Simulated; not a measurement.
Ionisation ladder of neptunium, from Np XLV to Np LXVI. Each ion is in the ground configuration listed by NIST, and IE = E(next ion) - E(this ion). All-electron calculation, scalar-relativistic Kohn-Sham, r2SCAN, spin-polarised, spherical densities, finite nucleus; open shells are filled with parallel spins first (spin-orbit coupling, left out, can overturn this in heavy ions); meta-GGA in the generalised Kohn-Sham scheme; Fermi nuclear charge, rms radius 5.7436 fm. Program: a radial shooting solver on a logarithmic mesh with Libxc functionals.

| species | configuration | E (hartree) | IE, Delta-SCF (eV) | <r> HOMO (bohr) | IE, NIST (eV) | kind | error (eV) |
|---|---|---|---|---|---|---|---|
| Np XLV | [Kr] 4d10 4f3 | -27545.3826 | 2148.2 | 0.297 | 2140 | theory | +8.2 |
| Np XLVI | [Kr] 4d10 4f2 | -27466.4383 | 2223.0 | 0.295 | 2230 | theory | -7.0 |
| Np XLVII | [Kr] 4d10 4f1 | -27384.7456 | 2298.5 | 0.292 | 2310 | theory | -11.5 |
| Np XLVIII | [Kr] 4d10 | -27300.2766 | 2704.2 | 0.314 | 2675 | theory | +29.2 |
| Np XLIX | [Kr] 4d9 | -27200.9001 | 2774.6 | 0.312 | 2745 | theory | +29.6 |
| Np L | [Kr] 4d8 | -27098.9342 | 2845.3 | 0.310 | 2817 | theory | +28.3 |
| Np LI | [Kr] 4d7 | -26994.3715 | 2916.1 | 0.308 | 2894 | theory | +22.1 |
| Np LII | [Kr] 4d6 | -26887.2068 | 2987.0 | 0.307 | 2969 | theory | +18.0 |
| Np LIII | [Kr] 4d5 | -26777.4363 | 3084.3 | 0.305 | 3041 | theory | +43.3 |
| Np LIV | [Kr] 4d4 | -26664.0899 | 3157.9 | 0.303 | 3181 | theory | -23.1 |
| Np LV | [Kr] 4d3 | -26548.0385 | 3231.7 | 0.301 | 3255 | theory | -23.3 |
| Np LVI | [Kr] 4d2 | -26429.2747 | 3305.7 | 0.300 | 3338 | theory | -32.3 |
| Np LVII | [Kr] 4d1 | -26307.7940 | 3379.7 | 0.298 | 3413 | theory | -33.3 |
| Np LVIII | [Kr] | -26183.5924 | 3810.7 | 0.300 | 3718 | theory | +92.7 |
| Np LIX | [Ar] 3d10 4s2 4p5 | -26043.5518 | 3882.8 | 0.299 | 3792 | theory | +90.8 |
| Np LX | [Ar] 3d10 4s2 4p4 | -25900.8631 | 3952.6 | 0.298 | 3872 | theory | +80.6 |
| Np LXI | [Ar] 3d10 4s2 4p3 | -25755.6077 | 4052.5 | 0.296 | 3947 | theory | +105.5 |
| Np LXII | [Ar] 3d10 4s2 4p2 | -25606.6826 | 4125.9 | 0.295 | 4353 | theory | -227.1 |
| Np LXIII | [Ar] 3d10 4s2 4p1 | -25455.0590 | 4197.1 | 0.294 | 4441 | theory | -243.9 |
| Np LXIV | [Ar] 3d10 4s2 | -25300.8201 | 4674.4 | 0.281 | 4658 | theory | +16.4 |
| Np LXV | [Ar] 3d10 4s1 | -25129.0380 | 4760.5 | 0.280 | 4744 | theory | +16.5 |
| Np LXVI | [Ar] 3d10 | -24954.0923 | 7701.1 | 0.132 | 7610 | theory | +91.1 |

Reference values: NIST Atomic Spectra Database (exp. = measured, semi-emp. = semi-empirical, theory = theoretical value adopted there). The ionisation energy per charge of the ion left behind rises most, in proportion, at Np LXVI ([Ar] 3d10), from 73.239 to 116.68 eV. Open shells are spherical and high-spin; term and fine-structure splittings are not resolved. Spin-orbit splitting is averaged out at the scalar-relativistic level.

Cost: 23 timed runs behind this needed 0.13 to 0.19 s of wall time each (median 0.17 s), on one thread (processor not recorded).
